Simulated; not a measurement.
Values are calculated unless marked as measured or tabulated.
All-electron atom: Tb3+ in [Kr] 4d10 4f8 5s2 5p5.5 6p0.5 (fractional occupations, a model configuration). Code: a radial shooting solver on a logarithmic mesh with Libxc functionals. Model: non-relativistic Kohn-Sham, PBE, spin-polarised, spherical densities, point nucleus; open shells are filled with parallel spins first (spin-orbit coupling, left out, can overturn this in heavy ions); relativity is left out, which matters for an element this heavy.

Unscreened Slater integrals over Kohn-Sham orbitals (hartree). They are taken over the spin-up orbitals. Empty in this configuration: 5d.

\begin{tabular}{lr}
integral & value \\ \hline
F0(6p,6p) & 0.24767 \\
F2(6p,6p) & 0.13642 \\
F0(6p,4f) & 0.32703 \\
F2(6p,4f) & 0.046565 \\
G2(6p,4f) & 0.012526 \\
G4(6p,4f) & 0.011497 \\
F0(6p,5p) & 0.30825 \\
F2(6p,5p) & 0.085737 \\
G0(6p,5p) & 0.016983 \\
G2(6p,5p) & 0.023549 \\
F0(6p,5s) & 0.31200 \\
G1(6p,5s) & 0.026006 \\
F0(6p,5d) & 0.29501 \\
F2(6p,5d) & 0.11006 \\
G1(6p,5d) & 0.049164 \\
G3(6p,5d) & 0.042345 \\
F0(4f,4f) & 1.1850 \\
F2(4f,4f) & 0.56458 \\
F4(4f,4f) & 0.35444 \\
F6(4f,4f) & 0.25505 \\
F0(4f,5p) & 0.71912 \\
F2(4f,5p) & 0.23906 \\
G2(4f,5p) & 0.11382 \\
G4(4f,5p) & 0.090270 \\
F0(4f,5s) & 0.77838 \\
G3(4f,5s) & 0.12411 \\
F0(4f,5d) & 0.56341 \\
F2(4f,5d) & 0.14495 \\
F4(4f,5d) & 0.071199 \\
G1(4f,5d) & 0.063899 \\
G3(4f,5d) & 0.053820 \\
G5(4f,5d) & 0.041519 \\
F0(5p,5p) & 0.59434 \\
F2(5p,5p) & 0.32234 \\
F0(5p,5s) & 0.62262 \\
G1(5p,5s) & 0.42913 \\
F0(5p,5d) & 0.50121 \\
F2(5p,5d) & 0.25172 \\
G1(5p,5d) & 0.30357 \\
G3(5p,5d) & 0.18845 \\
F0(5s,5s) & 0.65642 \\
F0(5s,5d) & 0.51638 \\
G2(5s,5d) & 0.21233 \\
F0(5d,5d) & 0.44421 \\
F2(5d,5d) & 0.23479 \\
F4(5d,5d) & 0.15640 \\
\end{tabular}

Derived for the open shells (J is the average intra-shell exchange parameter used in DFT+U). 4f: F4/F2 = 0.628, F6/F2 = 0.452, J = (286 F2 + 195 F4 + 250 F6)/6435 = 0.04574 hartree. 5p: J = F2/5 = 0.06447 hartree. 6p: J = F2/5 = 0.02728 hartree.

Run time: the run behind this took 0.26 s (wall time) on one thread (processor not recorded).
